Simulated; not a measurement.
PBE against PBE0 for H4Si4, multiplicity 1. Each level is taken at its own relaxed geometries (where no basis is named, def2-TZVP; correlated levels with the program's default frozen cores; DFT functionals carry a dispersion term only where D3 is named).

The structure compared is the lowest at PBE0 among those that both levels reach and that pass the checks made (modes over 15 cm⁻¹, clear bonding, no singlet with degenerate open orbitals and, where defined, T1 under 0.022 for singlets or 0.03 for open shells and <S²> within 0.1 of the pure value). Its geometry at PBE0:

```xyz
8

Si    -1.7796    -0.0831    -0.0514
Si     2.2362     1.9605    -0.3055
Si     2.4852    -0.2582     0.1462
Si     0.4908     0.4641    -0.0744
H     -2.1193    -0.6351     1.2856
H     -2.6141     1.1160    -0.3214
H     -2.0296    -1.1090    -1.0966
H      3.3303    -1.4553     0.4175
```
Charge 0, spin multiplicity 1.

```json
[
 {"quantity": "[SiH2]=[Si]1[SiH]=[SiH]1 (Cs) above [SiH3][Si]1=[SiH][Si]1 (Cs) (kcal/mol)", "PBE": "20.4", "PBE0": "23.3", "MP2": "-", "PBE − PBE0": "-2.9"},
 {"quantity": "[SiH]1=[SiH][SiH]=[SiH]1 (D2d) above [SiH3][Si]1=[SiH][Si]1 (Cs) (kcal/mol)", "PBE": "-1.9", "PBE0": "3.4", "MP2": "-", "PBE − PBE0": "-5.3"},
 {"quantity": "mean Si–H bond (Å)", "PBE": "1.498", "PBE0": "1.487", "MP2": "1.479", "PBE − PBE0": "+0.011"},
 {"quantity": "shortest Si–Si bond (Å)", "PBE": "2.153", "PBE0": "2.133", "MP2": "2.147", "PBE − PBE0": "+0.020"},
 {"quantity": "longest Si–Si bond (Å)", "PBE": "2.345", "PBE0": "2.336", "MP2": "2.343", "PBE − PBE0": "+0.009"},
 {"quantity": "highest mode (cm⁻¹)", "PBE": "2171", "PBE0": "2236", "MP2": "2301", "PBE − PBE0": "-65"},
 {"quantity": "harmonic zero-point energy (kcal/mol)", "PBE": "21.44", "PBE0": "22.29", "MP2": "22.88", "PBE − PBE0": "-0.85"}
]
```

Rows whose sign PBE reverses: [SiH]1=[SiH][SiH]=[SiH]1 (D2d) above [SiH3][Si]1=[SiH][Si]1 (Cs).

A dash: that level gave no like point that passes the checks.

Energy differences are electronic, without zero-point terms. The ab initio and DFT runs are restricted. MP2 started from a stationary point reached with PBE0/def2-TZVP. Only some starts were tried; other isomers or loose complexes may lie lower. Modes are matched by rank, not by symmetry. 

PBE0 is itself an approximate functional, so these are differences between two approximations. Differences are taken before rounding.
Bonds are judged by distance (1.2 times the sum of covalent radii, 1.32 for bridging hydrogen, 1.5 where pieces are held stiffly; atoms across a flat four-ring of two O, N, S or halogen bridges, and doubly bridged s-block atoms, are not joined).
